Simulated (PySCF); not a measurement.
A PySCF script (with the pyscf-properties extension) for the NMR shieldings of `C1[CH2][GeH]([CH](C)C)[CH2]1`, C6H14Ge, on a GFN2-xTB geometry:

```python
import basis_set_exchange as bse
import numpy as np
from pyscf import gto, dft
from pyscf.prop import nmr

atoms = """
C    -2.009158    1.365243    0.739142
C    -1.427427   -0.026836    0.544795
C    -2.401443   -0.933974   -0.191480
Ge    0.333001    0.080587   -0.447414
C     1.734273   -1.339390   -0.268553
C     2.796211   -0.243822   -0.074668
C     1.940124    0.957295    0.362334
H    -2.211066    1.828643   -0.225164
H    -1.313168    2.000297    1.284779
H    -2.943599    1.315944    1.297315
H    -1.213750   -0.460131    1.526059
H    -1.985451   -1.933336   -0.308778
H    -3.341559   -1.011981    0.353697
H    -2.614751   -0.534808   -1.181814
H     0.084646    0.512199   -1.892791
H     1.951868   -2.036316   -1.073840
H     1.594311   -1.913558    0.646598
H     3.275088   -0.025375   -1.029179
H     3.577033   -0.509828    0.639377
H     1.862144    1.008210    1.447719
H     2.303753    1.917879    0.006099
"""
names = dict.fromkeys(["C", "Ge", "H"], "pcSseg-1")
basis = {el: gto.basis.parse(bse.get_basis(n, elements=[el], fmt="nwchem")) for el, n in names.items()}
mol = gto.M(atom=atoms, basis=basis, charge=0, verbose=0)
mf = dft.RKS(mol, xc="PBE0")
mf.grids.level = 2
mf.grids.alignment = dft.numint.BLKSIZE   # the property module wants whole blocks of grid points
mf.conv_tol = 1e-9
mf.kernel()

calc = nmr.RKS(mf)   # GIAO
C = mf.mo_coeff
Co = C[:, mf.mo_occ > 0]
resp = mf.gen_response(singlet=True, hermi=2)
def vind(x):   # induced exchange potential for any number of trial vectors
    d = np.einsum("pi,xij,qj->xpq", C, 2 * x.reshape(-1, C.shape[1], Co.shape[1]), Co, optimize=True)
    return np.einsum("xpq,pi,qj->xij", resp(d - d.transpose(0, 2, 1)), C, Co, optimize=True).ravel()
mo1, _ = nmr.rhf.solve_mo1(calc, with_cphf=vind)
sigma = calc.kernel(mo1)
for i, s in enumerate(sigma):   # ppm
    w = np.linalg.eigvalsh((s + s.T) / 2)
    print("%2d %-2s iso %8.1f  s11 %8.1f  s22 %8.1f  s33 %8.1f" % (i, mol.atom_pure_symbol(i), w.mean(), *w))
```

Q: What does it print?

A: 
```
 0 C  iso    166.2  s11    153.6  s22    158.4  s33    186.6
 1 C  iso    158.5  s11    151.7  s22    154.3  s33    169.5
 2 C  iso    165.8  s11    153.3  s22    157.3  s33    186.8
 3 Ge iso   1339.8  s11   1239.0  s22   1345.2  s33   1435.1
 4 C  iso    163.2  s11    130.9  s22    171.2  s33    187.5
 5 C  iso    163.1  s11    143.8  s22    171.0  s33    174.5
 6 C  iso    164.1  s11    131.6  s22    171.8  s33    188.8
 7 H  iso     30.8  s11     26.6  s22     29.4  s33     36.5
 8 H  iso     30.3  s11     24.7  s22     29.6  s33     36.5
 9 H  iso     30.5  s11     26.1  s22     27.3  s33     38.0
10 H  iso     30.2  s11     27.2  s22     28.4  s33     35.0
11 H  iso     30.3  s11     24.9  s22     29.3  s33     36.7
12 H  iso     30.5  s11     26.0  s22     27.4  s33     38.0
13 H  iso     30.8  s11     26.5  s22     29.4  s33     36.5
14 H  iso     26.8  s11     20.9  s22     23.3  s33     36.3
15 H  iso     30.0  s11     25.1  s22     27.1  s33     37.8
16 H  iso     29.9  s11     26.1  s22     28.5  s33     35.0
17 H  iso     29.5  s11     25.8  s22     27.5  s33     35.3
18 H  iso     29.6  s11     24.5  s22     26.6  s33     37.7
19 H  iso     29.9  s11     26.0  s22     28.6  s33     35.0
20 H  iso     30.0  s11     25.2  s22     27.2  s33     37.8
```

These numbers come from an equivalent density-fitted implementation of the same equations, which agrees with the script to about 0.01 ppm for H and up to a few tenths of a ppm for heavy atoms, so last digits may differ.

Relativistic effects, spin–orbit coupling among them, are left out; they matter for Ge and for the light atoms bonded to it.

Size and cost of the density-fitted run: 213 basis functions, 53 s wall time on 1 thread of an x86-64 server CPU, shared host.
